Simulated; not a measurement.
C₂H₆Cl₄N₂Sn₂⁻, that is cyclo-(Cl2SnNMe)2 with one electron more, relaxed as a doublet with UKS r2SCAN-D4/def2-SVP, starting from the r2SCAN-D4/def2-SVP geometry of the neutral singlet. Force threshold 0.03 eV/Å.

In the def2 sets Sn takes a core potential; there is no spin–orbit coupling.

Start:

```xyz
16

Sn   -0.524    0.302    1.384
Cl   -2.818    0.174    1.883
Cl    0.491    0.941    3.395
N     0.039    1.359   -0.272
C    -0.317    2.694   -0.709
Sn    0.640   -0.278   -1.339
Cl    2.846   -0.234   -2.119
Cl   -0.645   -0.908   -3.205
N     0.334   -1.280    0.415
C     0.281   -2.702    0.695
H    -1.327    2.767   -1.156
H    -0.272    3.401    0.137
H     0.408    3.062   -1.455
H     1.104   -3.226    0.180
H     0.425   -2.888    1.773
H    -0.668   -3.184    0.393
```

| step | energy (eV) | largest force component (eV/Å) | SCF passes |
| --- | --- | --- | --- |
| 1 | -66890.4909 | 1.336 | 21 |
| 2 | -66891.0353 | 0.380 | 30 |
| 3 | -66891.0366 | 0.658 | 22 |
| 4 | -66891.0530 | 0.025 | 23 |
| 5 | -66891.0531 | 0.027 | 25 |
| 6 | -66891.0535 | 0.020 | 18 |
| 7 | -66891.0537 | 0.019 | 19 |
| 8 | -66891.0552 | 0.411 | 29 |
| 9 | -66891.0619 | 0.213 | 25 |
| 10 | -66891.0813 | 0.184 | 27 |
| 11 | -66891.0900 | 0.265 | 27 |
| 13 | -66891.1064 | 0.092 | 25 |
| 15 | -66891.1202 | 0.213 | 26 |
| 17 | -66891.1259 | 0.061 | 26 |
| 19 | -66891.1277 | 0.078 | 27 |
| 21 | -66891.1353 | 0.182 | 26 |
| 23 | -66891.1597 | 0.246 | 30 |
| 25 | -66891.1839 | 0.069 | 29 |
| 27 | -66891.1912 | 0.051 | 25 |
| 29 | -66891.1982 | 0.134 | 23 |
| 31 | -66891.2051 | 0.232 | 25 |
| 33 | -66891.2143 | 0.093 | 24 |
| 35 | -66891.2215 | 0.133 | 23 |
| 37 (rejected) | -66891.2152 | 0.185 | 25 |
| 39 | -66891.2254 | 0.029 | 25 |

Force components are those of the run's own axes.

End:

```xyz
16

Sn   -0.565    0.209    1.335
Cl   -2.932   -0.097    1.703
Cl    0.073    1.293    3.389
N     0.059    1.215   -0.297
C    -0.036    2.610   -0.643
Sn    1.044   -0.374   -1.267
Cl    2.242    1.101   -2.958
Cl   -0.688   -1.453   -2.652
N     0.577   -1.349    0.695
C     0.161   -2.736    0.729
H    -1.062    2.917   -0.934
H     0.289    3.281    0.177
H     0.620    2.812   -1.509
H     0.974   -3.368    0.321
H    -0.005   -3.087    1.767
H    -0.750   -2.976    0.143
```

By distances, no bond broke or formed. The bond that changes most is Sn6–Cl7, from 2.34 to 2.54 Å (atoms count from 1).

The force fell under the threshold at step 4, but the optimiser went on and released 0.172 eV more. No frequencies were taken in this run, so the end may be a saddle point.

It took 2.9 min on 2 threads of AMD EPYC 7R13 on a shared host and a share (18 GiB) of an NVIDIA H100 80GB HBM3, peak host memory 0.92 GiB.
